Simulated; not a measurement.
Someone proposes this structure and relaxes it. GeCl2(OH)2, start shape: trigonal monopyramidal, O at the apex.

```xyz
7

Ge    -0.1546     0.0000    -0.7337
O     -0.1546     0.0000     1.1898
H     -1.0337     0.0000     1.5998
O      1.7690     0.0000    -0.7337
H      2.1789     0.0000     0.1454
Cl    -1.3025     1.9883    -0.7337
Cl    -1.3025    -1.9883    -0.7337
```
Charge 0, spin multiplicity 1.

Describe the outcome of relaxing it with PBE0/def2-TZVP, restricted as run.

After 11 energy evaluations the energy has fallen by 57.1 kcal/mol and the intended bonds are there, in a shape that is tetrahedral. The end point (Cs): first-order saddle, 101i cm⁻¹. The lowest imaginary mode moves mainly H5, H3. The symmetry of the start probably held the run here.
Displaced along the imaginary mode, the structure relaxes by a further 0.11 kcal/mol and now the bonds are those of the previous point, in a shape that is tetrahedral (now against before: another conformation, Cl–Ge–O–H torsions 39/81/85/156° against 60/121°). The end point (C1): minimum.

Final geometry:
Bonds (Å): Ge1–O2 1.752, Ge1–O4 1.744, Ge1–Cl6 2.117, Ge1–Cl7 2.134, O2–H3 0.961, O4–H5 0.962; angles (°): O2–Ge1–O4 107.3, O2–Ge1–Cl6 112.9, O2–Ge1–Cl7 108.9, O4–Ge1–Cl6 107.1, O4–Ge1–Cl7 112.4, Cl6–Ge1–Cl7 108.3, Ge1–O2–H3 113.3, Ge1–O4–H5 111.7.

Another start of this set ends 0.15 kcal/mol lower at this level (tetrahedral; that end against this one: another conformation, H–O–Ge–O torsions 153° against 35/161°; C2). Bonds are judged by distance (1.2 times the sum of covalent radii, 1.32 for bridging hydrogen, 1.5 where pieces are held stiffly; atoms across a flat four-ring of two O, N, S or halogen bridges, and doubly bridged s-block atoms, are not joined).
